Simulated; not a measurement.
A set of 12 reactions (group exchange), with CCSD(T)/CBS values in kJ/mol:

| reaction | ΔE |
| --- | --- |
| `BC([SiH3])BCl` + `CI` → `[SiH3]CI` + `BCBCl` | 30.5 |
| `[CH3][SnH]([AlH2])[SiH3]` + `N=CCl` → `[CH3][SnH2][AlH2]` + `[SiH3]/N=C/Cl` | -9.5 |
| `[CH3][SnH]([AlH2])[SiH3]` + `CC1=CC1` → `[CH3][SnH2][SiH3]` + `CC1=[C]([AlH2])C1` | 1.6 |
| `FB(F)[SeH]` + `[AlH3]` → `[AlH2][SeH]` + `FBF` | -84.8 |
| `[SiH3][GeH]1[CH2][O]1` + `[SiH3]Cl` → `Cl[SiH2][GeH]1[CH2][O]1` + SiH₄ | 3.9 |
| `C=C[Te][SiH3]` + `O[SiH](O)[SiH3]` → `C=C[SiH2][SiH](O)O` + `[SiH3][TeH]` | -28.7 |
| `C=C[Te][SiH3]` + `C=O` → `O=C[Te][SiH3]` + `C=C` | -31.1 |
| `C[S][SnH3]` + `CC[Si]N` → `CC(C)[Si]N` + `[SH][SnH3]` | -11.0 |
| `C[Te]C=N` + `CBCO` → `CB[Te]C` + `N=CCO` | -102.2 |
| `[SiH3][B]1[O][GeH2]1` + `CNCN` → `NCN[SiH3]` + `C[B]1[O][GeH2]1` | -131.9 |
| `FC(Cl)CBr` + SiH₄ → `FC([SiH3])CBr` + HCl | -31.4 |
| `N[SiH2]S[SiH](N)Cl` + `CCN` → `NCC[SiH2]N` + `N[SiH](S)Cl` | 85.1 |

Gas-phase electronic energies from the program, PBE0-D4/def2-TZVP geometries. CBS: MP2 limit from def2 TZ/QZ plus the TZ coupled-cluster correction, frozen cores. This one scheme is used for every species. Functionals use def2-TZVPP. B3LYP here is the variant with VWN-RPA as its local correlation; programs differ in this. Elements past krypton have def2 core potentials. For Br, Ge, I, Se, Sn, Te outer-core shells are correlated without core-valence functions, which leaves a few kJ/mol of doubt a bond. Scalar relativity is left out up to krypton. Each species was taken in one conformer, which may not be the lowest.

Problem. Give the mean, mean absolute and largest difference (level minus CCSD(T)/CBS, kJ/mol) for: PBE-D4, r2SCAN-D4, PBE0-D4, ωB97X-V, ωB97M-V, PBE, r2SCAN, PBE0, B3LYP, MP2/def2-TZVPP, CCSD/def2-TZVPP, SCS-MP2/def2-QZVPP, HF/CBS(def2), CCSD/CBS(def2). (Best estimate.)

Solution. Computed: 
```csv
level,mean,mean absolute,largest
PBE-D4,2.7,6.4,-20.1
r2SCAN-D4,-0.7,4.6,-19.7
PBE0-D4,1.5,3.8,-8.8
ωB97X-V,0.0,3.0,6.6
ωB97M-V,-1.0,3.4,-7.0
PBE,2.2,6.4,-22.1
r2SCAN,-0.8,4.5,-20.3
PBE0,1.1,3.7,-10.7
B3LYP,-1.2,5.7,-13.4
MP2/def2-TZVPP,-1.0,3.8,-7.7
CCSD/def2-TZVPP,-1.2,2.8,5.8
SCS-MP2/def2-QZVPP,-0.6,3.4,-9.1
HF/CBS(def2),-4.5,9.4,-22.7
CCSD/CBS(def2),-0.6,1.9,4.1
```

The largest T1 diagnostic in the set is 0.016, for `[SiH3][B]1[O][GeH2]1` (customary mark 0.02).

CCSD(T)/CBS is a level of theory with its own doubt, and the functionals carry their triple-zeta basis error, so these figures describe this set and don't rank the functionals.

Wall times of runs on species here (2 to 15 atoms): PBE-D4/def2-TZVPP single point (45 runs), 0.25 to 4.2 s each on 2 to 4 threads, plus one NVIDIA H100 GPU for 2 of the runs; wB97X-V/def2-TZVPP single point (45 runs), 0.6 to 14 s each on 2 to 4 threads, plus one NVIDIA H100 GPU for 2 of the runs; MP2/def2-QZVPP single point (35 runs), 3.5 to 43 s each on 2 to 4 threads, plus one NVIDIA H100 GPU for 3 of the runs; PBE0-D4/def2-TZVP vibrational analysis (31 runs), 1.5 s to 4.2 min each on 2 to 4 threads, plus one NVIDIA H100 GPU for one of the runs. They ran on various AMD EPYC, Arm Neoverse and Intel Xeon processors (where recorded). Some hosts and some GPUs were shared, and the program was a development build.
